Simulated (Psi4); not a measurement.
Here is a job for Psi4.
```
memory 2 GB

molecule mol {
0 2
  C     0.144486    2.335171   -1.124129
  C     0.651027    1.505237   -0.281172
  Si   -0.004339   -0.271609    0.140658
  C    -0.409435   -0.312596    2.005301
  C    -1.558082   -0.651145   -0.892946
  C     1.389296   -1.513283   -0.257712
  H    -0.695049    2.323296   -1.785124
  H     1.537671    1.763762    0.286401
  H    -0.777287   -1.289581    2.305473
  H    -1.170476    0.418573    2.260606
  H     0.468726   -0.094885    2.605757
  H    -2.349375    0.063478   -0.688645
  H    -1.342023   -0.608948   -1.956012
  H    -1.945970   -1.642160   -0.675452
  H     2.282388   -1.305539    0.323958
  H     1.083091   -2.531419   -0.035100
  H     1.665300   -1.474361   -1.307131
}

set basis 6-311+g(2d,p)
set reference uhf

energy('scf')
print_variables()
```

Task: What does this run give for the number of basis functions, total energy, dipole moment, <S^2>, nuclear repulsion energy?

Result: 
| Item | Value |
|---|---|
| number of basis functions | 236 |
| total energy | -969.397249 Ry |
| dipole moment | 1.12 D |
| <S^2> | 0.900 |
| nuclear repulsion energy | 285.9275 Eh |

These values belong to the state on which the SCF converged, which isn't shown to be the lowest.

Task: Roughly what does it cost on one core?

Result: roughly 16 core-seconds.
